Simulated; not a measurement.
`BB1OC1F` + `[NH2][AlH][Cl]` → `B[NH][AlH][Cl]` + `FC1BO1` at 700 K and 1 bar (cleavage of the B–B bond).

Calculated with an electronic-structure code (gas phase, PBE0-D4/def2-TZVP geometries, no zero-point term in ΔE). CCSD(T)/CBS is the MP2 limit (def2-TZVPP, def2-QZVPP) plus CCSD(T) − MP2 in def2-TZVPP, frozen cores. One conformer a species, not always the lowest. Close contacts that the SMILES don't draw, and that count in the energies: H···Al 1.99 Å in `B[NH][AlH][Cl]`.

```tsv
species	CCSD(T)/CBS energy (Eh)	H − E (kJ/mol)	S (J/(mol·K))
`BB1OC1F`	-264.35927	184.6	396.3
`[NH2][AlH][Cl]`	-758.40905	140.9	368.9
`B[NH][AlH][Cl]`	-783.82691	186.3	410.9
`FC1BO1`	-238.98850	136.2	332.0
```

H − E and S are ideal-gas, rigid-rotor, harmonic terms from PBE0-D4/def2-TZVP, for one conformer and one mirror image of each species. 1 Eh = 2625.50 kJ/mol, R = 8.31446 J/(mol·K).

Question: By hand: ΔE, ΔH, ΔS and ΔG.

Answer: ΔE = (-783.82691) + (-238.98850) − (-264.35927) − (-758.40905) = -0.04709 Eh = -123.6 kJ/mol. Δ(H − E) = 186.3 + 136.2 − 184.6 − 140.9 = -3.0, so ΔH = -126.6 kJ/mol. ΔS = 410.9 + 332.0 − 396.3 − 368.9 = -22.3 J/(mol·K). ΔG = -126.6 − 700 × (-22.3)/1000 = -111.0 kJ/mol.

Question: By hand: the equilibrium constant, and the temperature at which ΔG would vanish if ΔH and ΔS stayed fixed.

Answer: log₁₀ K = −ΔG/(RT ln 10) = 8.3. ΔG = 0 at ΔH/ΔS = 5677 K, far beyond where these terms or the molecules hold.

ΔH outweighs TΔS. A doubt of 5 kJ/mol in ΔE shifts log₁₀ K by 0.4 here. Other conformers and mirror images would add mixing entropy, several J/(mol·K) or more a flexible species. These are equilibria of isolated gas molecules and say nothing of rates. Largest T1 diagnostic: 0.016 (customary marks: 0.02 for closed shells, 0.045 for open ones).

Wall-clock times of runs on species here (6 to 8 atoms): PBE0-D4/def2-TZVPP single point (4 runs), 1.1 to 2.8 s each; MP2/def2-QZVPP single point (4 runs), 4.4 to 18 s each; CCSD(T)/def2-TZVPP single point (4 runs), 6 to 85 s each; PBE0-D4/def2-TZVP relaxation (4 runs), 15 to 74 s each; PBE0-D4/def2-TZVP vibrational analysis (4 runs), 23 s to 1.8 min each. They ran on 2 threads of Arm Neoverse V1 or Intel Xeon 6975P-C (where recorded). Some hosts were shared with other jobs. The program was a development build.
